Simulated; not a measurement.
Md74+, configuration [Ar] 3d9. All-electron calculation, Dirac Kohn-Sham, PBE, spin-unpolarised, spherical densities, finite nucleus; open shells fill j = l - 1/2 first; Fermi nuclear charge, rms radius 5.89 fm (estimated from 0.836 A^(1/3) + 0.57 fm). Program: a radial shooting solver on a logarithmic mesh with Libxc functionals.

Unscreened Slater integrals over Kohn-Sham orbitals (cm^-1). Large and small components are both included.

F0(3d5/2,3d5/2): 1649900
F2(3d5/2,3d5/2): 852360
F4(3d5/2,3d5/2): 551250
F0(3d5/2,3d3/2): 1686700
F2(3d5/2,3d3/2): 862650
G2(3d5/2,3d3/2): 829730
G4(3d5/2,3d3/2): 536100
F0(3d5/2,3p3/2): 1533000
F2(3d5/2,3p3/2): 729300
G1(3d5/2,3p3/2): 759840
G3(3d5/2,3p3/2): 512080
F0(3d5/2,3p1/2): 1662000
G3(3d5/2,3p1/2): 601140
F0(3d3/2,3d3/2): 1727300
F2(3d3/2,3d3/2): 877340
F0(3d3/2,3p3/2): 1562300
F2(3d3/2,3p3/2): 724270
G1(3d3/2,3p3/2): 730960
G3(3d3/2,3p3/2): 492210
F0(3d3/2,3p1/2): 1700800
G1(3d3/2,3p1/2): 950490
F0(3p3/2,3p3/2): 1467500
F2(3p3/2,3p3/2): 722730
F0(3p3/2,3p1/2): 1571300
G2(3p3/2,3p1/2): 698120
F0(3p1/2,3p1/2): 1713700

Time and hardware: the calculation behind this needed 0.06 s on one thread (processor not recorded).
